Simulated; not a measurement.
Tl XIX, 63 electrons, occupied as [Kr] 4d10 4f13.75 5s2 5p1 5d0.25 (fractional occupations, a model configuration).

Calculated with a radial shooting solver on a logarithmic mesh with Libxc functionals: Dirac Kohn-Sham, PBE, spin-unpolarised, spherical densities, point nucleus; open shells fill j = l - 1/2 first.

Energy parts (eV):
total: -548884.53
kinetic: 636784.71
electron-nucleus: -1361440.04
Hartree: 185752.11
exchange-correlation: -9981.31

Orbitals (lengths in bohr, moments of r in powers of bohr; <r^-3> diverges for s and p1/2):
orbital  occ.  eigenvalue (eV)      <r^2>      <r>  <r^-3>  small-component weight
1s1/2       2        -85909.62  0.0003686  0.01631       -                9.53e-02
2s1/2       2        -15622.17   0.005543  0.06804       -                2.19e-02
2p1/2       2        -15011.03   0.003910  0.05588       -                2.20e-02
2p3/2       4        -12944.12   0.005093  0.06467   22410                1.94e-02
3s1/2       2        -4035.149    0.03592   0.1768       -                7.37e-03
3p1/2       2        -3760.192    0.03267   0.1673       -                7.31e-03
3p3/2       4        -3300.014    0.03902   0.1833    5272                6.56e-03
3d3/2       4        -2847.877    0.02979   0.1593   924.4                6.45e-03
3d5/2       6        -2749.500    0.03152   0.1642   758.7                6.25e-03
4s1/2       2        -1207.210     0.1716   0.3899       -                2.54e-03
4p1/2       2        -1088.519     0.1741   0.3911       -                2.45e-03
4p3/2       4        -975.4322     0.2045   0.4244    1303                2.16e-03
4d3/2       4        -781.7698     0.2113   0.4281   208.1                1.97e-03
4d5/2       6        -760.4232     0.2214   0.4386   167.1                1.90e-03
4f5/2       6        -509.2917     0.2335   0.4448   37.41                1.57e-03
4f7/2    7.75        -504.3702     0.2388   0.4500   35.58                1.54e-03
5s1/2       2        -492.7654     0.7167   0.8025       -                8.35e-04
5p1/2       1        -447.7349     0.7755   0.8336       -                7.77e-04
5p3/2       0        -418.9912     0.8801   0.8884   339.5                7.11e-04
5d3/2    0.25        -348.2759      1.040   0.9631   50.41                6.11e-04
5d5/2       0        -343.0950      1.074   0.9787   41.10                5.98e-04

The highest occupied level is 5d3/2 at -348.28 eV. The configuration is held as typed, so some empty levels lie below it. The density falls to 0.001 e/bohr^3 at r = 1.78 bohr. Summed over all electrons, <r^2> = 10.04 bohr^2, which gives a Langevin (diamagnetic) susceptibility term of -7.96 x 10^-6 cm^3/mol.

Time and hardware: the run behind this needed 0.17 s of wall time on one thread (processor not recorded).
